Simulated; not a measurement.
`[F][In-]1([Cl])[O]C=CC=[O+]1` + `O[SiH3]` → `[F][In]([Cl])[O][SiH3]` + `O=C/C=C\O` at 400 K and 1 bar (ligand exchange at the In–O bond).

Calculated with an electronic-structure code (gas phase, PBE0-D4/def2-TZVP geometries, no zero-point term in ΔE). CBS: MP2 limit from def2 TZ/QZ plus the TZ coupled-cluster correction, frozen cores. Elements past krypton have def2 core potentials. For In outer-core shells are correlated without core-valence functions, which leaves a few kJ/mol of doubt a bond. One conformer a species, not always the lowest.

```json
{"species": "`[F][In-]1([Cl])[O]C=CC=[O+]1`", "CCSD(T)/CBS energy (Eh)": "-1015.80509", "H − E (kJ/mol)": "201.3", "S (J/(mol·K))": "460.4"}
{"species": "`O[SiH3]`", "CCSD(T)/CBS energy (Eh)": "-366.69042", "H − E (kJ/mol)": "120.0", "S (J/(mol·K))": "276.4"}
{"species": "`[F][In]([Cl])[O][SiH3]`", "CCSD(T)/CBS energy (Eh)": "-1115.57293", "H − E (kJ/mol)": "120.5", "S (J/(mol·K))": "446.3"}
{"species": "`O=C/C=C\\O`", "CCSD(T)/CBS energy (Eh)": "-266.88308", "H − E (kJ/mol)": "200.8", "S (J/(mol·K))": "313.0"}
```

H − E and S are ideal-gas, rigid-rotor, harmonic terms from PBE0-D4/def2-TZVP, for one conformer and one mirror image of each species. 1 Eh = 2625.50 kJ/mol, R = 8.31446 J/(mol·K).

Question: By hand: ΔE, ΔH, ΔS and ΔG.

Answer: ΔE = (-1115.57293) + (-266.88308) − (-1015.80509) − (-366.69042) = 0.03950 Eh = 103.7 kJ/mol. Δ(H − E) = 120.5 + 200.8 − 201.3 − 120.0 = 0.0, so ΔH = 103.7 kJ/mol. ΔS = 446.3 + 313.0 − 460.4 − 276.4 = 22.5 J/(mol·K). ΔG = 103.7 − 400 × (22.5)/1000 = 94.7 kJ/mol.

Question: By hand: the equilibrium constant, and the temperature at which ΔG would vanish if ΔH and ΔS stayed fixed.

Answer: log₁₀ K = −ΔG/(RT ln 10) = -12.4. ΔG = 0 at ΔH/ΔS = 4609 K, far beyond where these terms or the molecules hold.

ΔH outweighs TΔS. A doubt of 5 kJ/mol in ΔE shifts log₁₀ K by 0.7 here. Other conformers and mirror images would add mixing entropy, several J/(mol·K) or more a flexible species. Modes under 60 cm⁻¹, often nearly free rotors, make the harmonic entropy too high. These are equilibria of isolated gas molecules and say nothing of rates. Largest T1 diagnostic: 0.018 (customary marks: 0.02 for closed shells, 0.045 for open ones).

Wall-clock times of runs on species here (6 to 11 atoms): PBE0-D4/def2-TZVP relaxation (4 runs), 6 to 54 s each on 2 to 4 threads, plus one NVIDIA H100 GPU for one of the runs; PBE0-D4/def2-TZVP vibrational analysis (4 runs), 22 s to 2.3 min each on 2 to 4 threads, plus one NVIDIA H100 GPU for one of the runs. The processor was AMD EPYC 7R13 (where recorded). Some hosts and some GPUs were shared with other jobs. The program was a development build.
